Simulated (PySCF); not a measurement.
A PySCF script (with the pyscf-properties extension) for the NMR shieldings of `InChI=1S/C3H7BCl2O/c5-2-1-3-7-4-6/h4H,1-3H2`, on a GFN2-xTB geometry:

```python
import basis_set_exchange as bse
import numpy as np
from pyscf import gto, dft
from pyscf.prop import nmr

atoms = """
Cl    3.209355    1.405155    0.073131
B     2.431198   -0.114251   -0.242392
O     1.226557   -0.403585    0.204310
C     0.372057    0.431322    0.967072
C    -1.003386    0.512308    0.304435
C    -1.662068   -0.857759    0.254441
Cl   -3.243744   -0.757958   -0.562115
H     2.988687   -0.928966   -0.870382
H     0.805672    1.433029    1.059917
H     0.287198   -0.017523    1.962926
H    -1.625603    1.206755    0.870440
H    -0.890046    0.898766   -0.710022
H    -1.050610   -1.560819   -0.310008
H    -1.845944   -1.246947    1.256105
"""
names = dict.fromkeys(["Cl", "B", "O", "C", "H"], "pcSseg-1")
basis = {el: gto.basis.parse(bse.get_basis(n, elements=[el], fmt="nwchem")) for el, n in names.items()}
mol = gto.M(atom=atoms, basis=basis, charge=0, verbose=0)
mf = dft.RKS(mol, xc="PBE0")
mf.grids.level = 2
mf.grids.alignment = dft.numint.BLKSIZE   # the property module wants whole blocks of grid points
mf.conv_tol = 1e-9
mf.kernel()

calc = nmr.RKS(mf)   # GIAO
C = mf.mo_coeff
Co = C[:, mf.mo_occ > 0]
resp = mf.gen_response(singlet=True, hermi=2)
def vind(x):   # induced exchange potential for any number of trial vectors
    d = np.einsum("pi,xij,qj->xpq", C, 2 * x.reshape(-1, C.shape[1], Co.shape[1]), Co, optimize=True)
    return np.einsum("xpq,pi,qj->xij", resp(d - d.transpose(0, 2, 1)), C, Co, optimize=True).ravel()
mo1, _ = nmr.rhf.solve_mo1(calc, with_cphf=vind)
sigma = calc.kernel(mo1)
for i, s in enumerate(sigma):   # ppm
    w = np.linalg.eigvalsh((s + s.T) / 2)
    print("%2d %-2s iso %8.1f  s11 %8.1f  s22 %8.1f  s33 %8.1f" % (i, mol.atom_pure_symbol(i), w.mean(), *w))
```

Q: What are the results?

A: 
```
 0 Cl iso    800.0  s11    502.5  s22    901.7  s33    995.8
 1 B  iso     66.4  s11     50.0  s22     57.4  s33     91.6
 2 O  iso    141.5  s11    -35.0  s22    128.6  s33    331.0
 3 C  iso    119.8  s11     89.6  s22    114.0  s33    155.9
 4 C  iso    146.2  s11    129.7  s22    140.4  s33    168.6
 5 C  iso    138.5  s11    107.9  s22    135.0  s33    172.5
 6 Cl iso    862.4  s11    694.2  s22    803.9  s33   1089.1
 7 H  iso     26.6  s11     22.7  s22     26.5  s33     30.6
 8 H  iso     26.5  s11     20.4  s22     27.7  s33     31.3
 9 H  iso     27.9  s11     23.6  s22     27.8  s33     32.4
10 H  iso     29.9  s11     25.0  s22     30.1  s33     34.5
11 H  iso     29.8  s11     25.3  s22     31.0  s33     33.0
12 H  iso     27.6  s11     20.8  s22     28.6  s33     33.3
13 H  iso     28.2  s11     22.1  s22     28.9  s33     33.5
```

These numbers come from an equivalent density-fitted implementation of the same equations, which agrees with the script to about 0.01 ppm for H and up to a few tenths of a ppm for heavy atoms, so last digits may differ.

Size and cost of the density-fitted run: 168 basis functions, 26 s wall time on 1 thread of an Intel Xeon Platinum 8488C, shared host; peak memory 0.77 GiB.
